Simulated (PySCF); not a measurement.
HKO (SMILES [OH][K]), singlet, geometry from GFN2-xTB (such geometries of metal compounds can be far from the true shape).

Input for PySCF:
```python
from pyscf import gto, scf, dft

mol = gto.M(
    atom='''
K    -0.515992   -0.253325   -0.435053
O     1.047786    0.444316    0.880931
H     1.421565    1.258641    1.218564
''',
    basis='def2-svp',
    charge=0,
    spin=0,
    verbose=4,
)

mf = dft.RKS(mol)
mf.xc = 'tpss'
mf.kernel()
mf.analyze()
```

Question: What does this run give for the dipole moment, nuclear repulsion energy, HOMO energy, total energy, number of basis functions?

Answer: 
| Item | Value |
|---|---|
| dipole moment | 6.15 D |
| nuclear repulsion energy | 45.0606 Eh |
| HOMO energy | -3.01 eV |
| total energy | -675.6349 Eh |
| number of basis functions | 43 |
